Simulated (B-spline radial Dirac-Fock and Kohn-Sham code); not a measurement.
**Magnetic form factor of the 6d shell of Rf**

System: the free rutherfordium atom, configuration [Rn] 5f14 6d1 7s2 7p1 (not the ground configuration).

Calculated with a B-spline atomic structure program, using configuration-average Dirac-Fock orbitals. ⟨j_K⟩ is the integral of the 6d radial density with the spherical Bessel function j_K(4πsr), s = sin θ/λ.

```
s (Å⁻¹)     ⟨j0⟩     ⟨j2⟩     ⟨j4⟩
      0   1.0000   0.0000   0.0000
   0.05   0.8735   0.0489   0.0012
    0.1   0.5886   0.1445   0.0136
   0.15   0.3078   0.2079   0.0424
    0.2   0.1148   0.2149   0.0754
   0.25   0.0122   0.1826   0.0994
    0.3  -0.0282   0.1354   0.1091
   0.35  -0.0341   0.0894   0.1061
    0.4  -0.0251   0.0521   0.0947
   0.45  -0.0119   0.0255   0.0790
    0.5   0.0000   0.0084   0.0622
    0.6   0.0136  -0.0052   0.0328
    0.7   0.0154  -0.0045   0.0131
    0.8   0.0113   0.0005   0.0026
    0.9   0.0058   0.0050  -0.0013
      1   0.0015   0.0073  -0.0014
    1.1  -0.0009   0.0076   0.0001
    1.2  -0.0018   0.0065   0.0019
    1.4  -0.0006   0.0031   0.0043
    1.6   0.0014   0.0005   0.0044
```

Radial moments of the shell: ⟨r²⟩ = 7.405, ⟨r⁴⟩ = 104.4, ⟨r⁶⟩ = 2612 in powers of bohr.
